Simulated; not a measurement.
C$_{2}$H$_{5}$AlAsN, relaxed with RKS PBE-D4/def2-SVP in the Gaussian-basis code of the program from a rough embedded geometry. The force threshold is 0.03 eV/Å; the program also tests the step.

Charge 0, multiplicity 1. The bonds changed during the relaxation, so this is another structure than the one it started from.

Start:

```xyz
10

N     0.257    1.550    2.355
C    -0.024    0.876    1.457
C    -0.322    0.013    0.322
Al    1.275   -1.221   -0.068
As   -0.561    1.123   -1.299
H    -1.226   -0.574    0.479
H     2.051   -1.168   -1.409
H     1.685   -2.239    1.104
H    -1.970    1.665   -0.825
H    -1.165   -0.026   -2.118
```

How much energy does the relaxation release, and in how many steps? (Best estimate.)

The program gave: 27.71 kJ/mol, in 23 steps, 1 of them rejected.

Which bonds change most? (Estimate.)

The program gave: N1–Al4 from 3.818 to 2.200 Å; C2–Al4 from 2.900 to 2.081 Å; C3–Al4 from 2.055 to 2.181 Å; C2–C3 from 1.457 to 1.404 Å.

Give the relaxed structure. (Estimate.)

The calculation gave: 
```xyz
10

N     1.236    0.733    1.877
C     0.226    0.628    1.229
C    -0.567    0.070    0.215
Al    1.377   -0.901    0.411
As   -0.842    1.161   -1.433
H    -1.430   -0.524    0.567
H     2.372   -0.424   -0.730
H     1.274   -2.273    1.201
H    -2.292    1.578   -1.098
H    -1.354   -0.049   -2.237
```
